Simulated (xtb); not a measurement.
xtb input:

```bash
xtb mol.xyz --gfn 2 --ohess tight --chrg 1 --uhf 0
```
mol.xyz:
```
4

S     -0.17709914    -0.35531409     0.69946477
O     -0.21578680     0.87545427    -0.03540863
O     -0.21719828    -1.68466516    -0.10210138
H      0.66461399     1.15892306    -0.56551313
```

Task: What final total energy does it print?

Result: -11.40627 Eh (GFN2-xTB).

It need not be the lowest isomer of its formula.
